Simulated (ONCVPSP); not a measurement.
## Scattering properties, ONCV potential for Sc

ONCVPSP 4.0.1 input, shortened (lines: element, Z, core and valence counts, functional; n l f; lmax; l rc ep ncon nbas qcut; lloc lpopt rc5 dvloc0; l nproj debl; icmod fcfact rcfact), PBE, scalar-relativistic:

```
  Sc 21.00    3    4        4      upf
    1    0    2.00
    2    0    2.00
    2    1    6.00
    3    0    2.00
    3    1    6.00
    3    2    1.00
    4    0    2.00
    2
    0    1.45    0.00    4    7    8.30
    1    1.40    0.00    4    9   10.70
    2    1.95    0.00    4    9    9.70
    4    5    1.05    2.00
    0    2    2.50
    1    2    4.00
    2    2    1.90
    2    0.15    1.15
```

The phase is arctan(r·R′/R) of the radial function R(r), unwrapped; energies in Ha, scanned from -4 to 5 Ha. A pole is an energy at which the radial function vanishes at the test radius. The pseudo phase is shifted by a multiple of π to meet the all-electron one at the reference energy, and phase errors are pseudo minus all-electron; the curves can meet again beyond the range given. Levels narrower than the energy grid can be missing from the lists of poles.

```tsv
channel	radius (bohr)	reference energy (Ha)	poles, all-electron	poles, pseudo	unbroken range about the reference energy with phases within 0.05 rad	phase error 1 Ha above the reference energy (rad)
s	1.47	-0.15	-0.92	-0.92	the whole range	-0.000
p	1.42	-1.24	0.26	0.26	the whole range	-0.000
d	1.98	-0.12	0.37, 4.67	0.37, 4.72	the whole range	+0.000
```

Phases in the d channel:

```json
{"E (Ha)": "-3.98", "all-electron": "1.351", "pseudo": "1.351"}
{"E (Ha)": "-3.50", "all-electron": "1.333", "pseudo": "1.333"}
{"E (Ha)": "-3.02", "all-electron": "1.309", "pseudo": "1.309"}
{"E (Ha)": "-2.54", "all-electron": "1.277", "pseudo": "1.277"}
{"E (Ha)": "-2.06", "all-electron": "1.230", "pseudo": "1.230"}
{"E (Ha)": "-1.58", "all-electron": "1.152", "pseudo": "1.153"}
{"E (Ha)": "-1.10", "all-electron": "0.994", "pseudo": "0.994"}
{"E (Ha)": "-0.62", "all-electron": "0.468", "pseudo": "0.468"}
{"E (Ha)": "-0.14", "all-electron": "-1.024", "pseudo": "-1.024"}
{"E (Ha)": "0.34", "all-electron": "-1.551", "pseudo": "-1.551"}
{"E (Ha)": "0.82", "all-electron": "-1.790", "pseudo": "-1.790"}
{"E (Ha)": "1.30", "all-electron": "-2.098", "pseudo": "-2.098"}
{"E (Ha)": "1.78", "all-electron": "-2.964", "pseudo": "-2.964"}
{"E (Ha)": "2.26", "all-electron": "-4.044", "pseudo": "-4.044"}
{"E (Ha)": "2.74", "all-electron": "-4.389", "pseudo": "-4.388"}
{"E (Ha)": "3.22", "all-electron": "-4.530", "pseudo": "-4.529"}
{"E (Ha)": "3.70", "all-electron": "-4.610", "pseudo": "-4.609"}
{"E (Ha)": "4.18", "all-electron": "-4.666", "pseudo": "-4.663"}
{"E (Ha)": "4.66", "all-electron": "-4.712", "pseudo": "-4.707"}
```

The ONCVPSP run behind this took 3.6 s of wall time on one thread (processor not recorded).
